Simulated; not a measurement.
The numbers below are computed, except where a source is named.
Ionisation of the radium ion Ra2+, [Rn], to Ra3+, [Hg] 6p5, under several functionals. Scalar-relativistic Kohn-Sham, spin-unpolarised, spherical densities, point nucleus; a radial shooting solver on a logarithmic mesh with Libxc functionals.

| functional | E(Ra2+) (hartree) | Exc (hartree) | IE (eV) | -e(HOMO) (eV) | <r> HOMO (bohr) | IE error (eV) |
|---|---|---|---|---|---|---|
| BP86 | -24976.3331 | -438.5543 | 33.906 | 28.772 | 2.058 | +2.906 |
| AM05 | -24961.5427 | -423.8803 | 33.815 | 28.679 | 2.056 | +2.815 |
| PW91 | -24975.8466 | -438.0761 | 33.853 | 28.722 | 2.060 | +2.853 |
| exchange-only LDA | -24951.7333 | -413.9868 | 32.568 | 27.448 | 2.071 | +1.568 |
| revPBE | -24974.2195 | -436.4620 | 33.743 | 28.619 | 2.059 | +2.743 |
| OLYP | -24982.0576 | -444.5671 | 33.785 | 28.650 | 2.052 | +2.785 |
| XLYP | -24976.1589 | -438.3550 | 33.599 | 28.469 | 2.067 | +2.599 |
| PBEsol | -24967.4344 | -429.7071 | 33.834 | 28.700 | 2.058 | +2.834 |
| LDA (Slater exchange, VWN5 correlation) | -24960.9780 | -423.3061 | 34.013 | 28.869 | 2.059 | +3.013 |

NIST Atomic Spectra Database: 31 eV (theoretical). Closest: exchange-only LDA. The Delta-SCF values span 1.45 eV, the total energies 30.32 hartree. The highest occupied level is 6p. Spin polarisation and multiplet splitting are left out, so open shells lie too high by an amount that depends on their filling. Spin-orbit splitting is averaged out at the scalar-relativistic level.

Beside tabulated values, note that spin-unpolarised runs miss the spin-polarisation part of the exchange energy of open shells, and scalar-relativistic runs lack spin-orbit coupling.

Run times: 18 timed runs behind this needed 0.21 to 0.23 s of wall time each (median 0.23 s), on one thread (processor not recorded).
